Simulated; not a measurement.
Reaction (formal exchange of groups at the Si–I bond): `CC[SiH](F)I` + BH₃ → `B[SiH](F)CC` + HI

Computed with an electronic-structure code on PBE0-D4/def2-TZVP structures; ΔE is electronic, products minus reactants. CCSD(T)/CBS is the MP2 limit (def2-TZVPP, def2-QZVPP) plus CCSD(T) − MP2 in def2-TZVPP, frozen cores. This one scheme is used for every species. DFT in def2-TZVPP. B3LYP here is the variant with VWN-RPA as its local correlation; programs differ in this. Elements past krypton have def2 core potentials. For I outer-core shells are correlated without core-valence functions, which leaves a few kJ/mol of doubt a bond. Each species was taken in one conformer, which may not be the lowest.

Is it downhill or uphill in electronic energy at CCSD(T)/CBS, and by how much? (Best estimate.)

The calculation gave: Uphill: ΔE = +120.7 kJ/mol.

What do these levels give: B3LYP-D4, ωB97X-V, B2PLYP, PBE, r2SCAN, PBE0, B3LYP, MP2/def2-TZVPP, SCS-MP2/def2-TZVPP, CCSD/def2-TZVPP, HF/def2-QZVPP, CCSD/CBS(def2)? (Estimate.)

Computed: B3LYP-D4 114.3, ωB97X-V 113.7, B2PLYP 115.7, PBE 102.8, r2SCAN 113.8, PBE0 109.2, B3LYP 107.7, MP2/def2-TZVPP 129.5, SCS-MP2/def2-TZVPP 123.3, CCSD/def2-TZVPP 110.9, HF/def2-QZVPP 121.2, CCSD/CBS(def2) 119.6 kJ/mol.

Largest T1 diagnostic among the species: 0.011.

From PBE to PBE0 (25 % exact exchange), in def2-TZVPP and without D4, ΔE moves by +6.4 kJ/mol. The D4 term adds +6.6 kJ/mol with B3LYP and +3.5 kJ/mol with PBE0; it sums over pairs of atoms, weighted by their polarisabilities, and B3LYP, whose exchange is more repulsive, gets the larger term.

Wall times of runs on species here (2 to 13 atoms): PBE0-D4/def2-TZVPP single point (4 runs), 0.35 to 5.5 s each on 2 to 4 threads; MP2/def2-QZVPP single point (2 runs), 2.8 to 23 s each on 2 to 4 threads, plus one NVIDIA H100 GPU for one of the runs. They ran on AMD EPYC 7R13 or Arm Neoverse V2 (where recorded). Some hosts and some GPUs were shared, so the times are rough. The program was a development build.
